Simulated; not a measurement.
Task: These are the eigenvalues of the occupied orbitals of an atom or ion with whole-number occupations (hartree). Method: non-relativistic Kohn-Sham, SCAN, spin-polarised, spherical densities, point nucleus; meta-GGA in the generalised Kohn-Sham scheme; computed with a radial shooting solver on a logarithmic mesh with Libxc functionals.

orbital  eigenvalue
1s up     -4959.197
1s down   -4959.196
2s up     -886.6943
2s down   -886.6926
2p up     -861.8174
2p down   -861.8151
3s up     -235.1174
3s down   -235.1171
3p up     -222.4625
3p down   -222.4622
3d up     -198.8485
3d down   -198.8475
4s up     -64.72326
4s down   -64.72149
4p up     -58.55200
4p down   -58.54967
4d up     -47.02055
4d down   -47.01717
4f up     -30.93510
4f down   -30.93165
5s up     -15.40585
5s down   -15.40032
5p up     -12.78384
5p down   -12.77809
5d up      -8.08520
5d down    -8.07756
6s up      -2.77040
6s down    -2.71993
5f up      -2.31422
5f down    -2.29582
6p up      -1.99867
6p down    -1.93711
6d up      -0.86640
7s up      -0.67690

Which element is it, and in what charge state? The configuration may be excited. Open shells, if any, are filled with parallel spins first.

Result: Z = 106, seaborgium, charge +2: Sg2+ in [Rn] 5f14 6d3 7s1. The list shows which subshells hold electrons but not how many an open one holds; the 1s level, -4959.2 hartree, gives Z - s = 99.6 by -(Z - s)^2/2, which with screening narrows Z to a few neighbours, and the depths of the outer levels then fix element, charge and occupations together.

Run time: the run behind this needed 0.36 s of wall time on one thread (processor not recorded).
